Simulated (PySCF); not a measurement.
A PySCF script (with the pyscf-properties extension) for the NMR shieldings of CoCp(AsH3)2 (SMILES [AsH3]->[Co+]1234(<-[AsH3])<-[cH]5[cH]->1[cH]->2[cH-]->3[cH]->45), on a PBE0-D3(BJ)/def2-SVP geometry:

```python
import basis_set_exchange as bse
import numpy as np
from pyscf import gto, dft
from pyscf.prop import nmr

atoms = """
Co   -0.003871    0.000800   -0.087425
C     1.119170    0.437940    1.561500
C     0.762740   -0.959899    1.582206
C    -0.642590   -1.043601    1.595148
C    -1.152681    0.302922    1.567997
C    -0.064434    1.219567    1.615504
H     2.138549    0.824883    1.565694
H     1.463044   -1.794014    1.589732
H    -1.240644   -1.953259    1.613191
H    -2.209522    0.571808    1.578072
H    -0.128673    2.304799    1.662177
As    1.622159    0.003917   -1.580609
H     2.777897   -0.987284   -1.491261
H     2.528087    1.215903   -1.792001
H     1.340854   -0.216392   -3.058504
As   -1.643094    0.013651   -1.565240
H    -1.378998   -0.189173   -3.048833
H    -2.556701    1.224047   -1.749692
H    -2.794022   -0.983174   -1.473036
"""
names = {"Co": "pcSseg-2", "C": "pcSseg-1", "H": "pcSseg-1", "As": "pcSseg-1"}
basis = {el: gto.basis.parse(bse.get_basis(n, elements=[el], fmt="nwchem")) for el, n in names.items()}
mol = gto.M(atom=atoms, basis=basis, charge=0, verbose=0)
mf = dft.RKS(mol, xc="B3LYP")
mf.grids.level = 2
mf.grids.alignment = dft.numint.BLKSIZE   # the property module wants whole blocks of grid points
mf.conv_tol = 1e-9
mf.kernel()

calc = nmr.RKS(mf)   # GIAO
C = mf.mo_coeff
Co = C[:, mf.mo_occ > 0]
resp = mf.gen_response(singlet=True, hermi=2)
def vind(x):   # induced exchange potential for any number of trial vectors
    d = np.einsum("pi,xij,qj->xpq", C, 2 * x.reshape(-1, C.shape[1], Co.shape[1]), Co, optimize=True)
    return np.einsum("xpq,pi,qj->xij", resp(d - d.transpose(0, 2, 1)), C, Co, optimize=True).ravel()
mo1, _ = nmr.rhf.solve_mo1(calc, with_cphf=vind)
sigma = calc.kernel(mo1)
for i, s in enumerate(sigma):   # ppm
    print("%2d %-2s %9.2f" % (i, mol.atom_pure_symbol(i), np.trace(s) / 3))
```

**Question.** What are the results?

**Answer.** 
```
 0 Co  -4791.45
 1 C     105.60
 2 C      95.15
 3 C      94.48
 4 C     107.13
 5 C      92.07
 6 H      28.46
 7 H      27.09
 8 H      26.74
 9 H      28.71
10 H      25.93
11 As   1422.37
12 H      27.15
13 H      27.01
14 H      28.19
15 As   1421.46
16 H      28.20
17 H      27.02
18 H      27.14
```

These numbers come from an equivalent density-fitted implementation of the same equations, which agrees with the script to about 0.01 ppm for H and up to a few tenths of a ppm for heavy atoms, so last digits may differ.

**Question.** Turn these shieldings into chemical shifts. Referencing at the same level of theory: 59Co (σ = -6330.60 ppm) against [Co(CN)6]3-; 13C (σ = 179.24 ppm), 1H (σ = 31.38 ppm) vs TMS; 75As (σ = 1863.78 ppm) vs AsH3.

**Answer.** Averaging equivalent atoms: Co 0: -1539; C 1/2/3/4/5: 80.3; H 6/7/8/9/10: 4.00; H 12/13/14/16/17/18: 3.93; As 11/15: 442 ppm. 

Relativistic effects, spin–orbit coupling among them, are left out; they matter for As and for the light atoms bonded to it. The averaged C atoms aren't alike in the static structure (σ from 92 to 107 ppm); the average presumes fast exchange among these sites.

Size and cost of the density-fitted run: 295 basis functions; peak memory 2.4 GiB.

The B3LYP/pcSseg-1 Co:pcSseg-2 NMR shielding run behind this (19 atoms in its input) took 65 s (wall time) on 2 threads of AMD EPYC 9R45. The host was shared with other jobs.
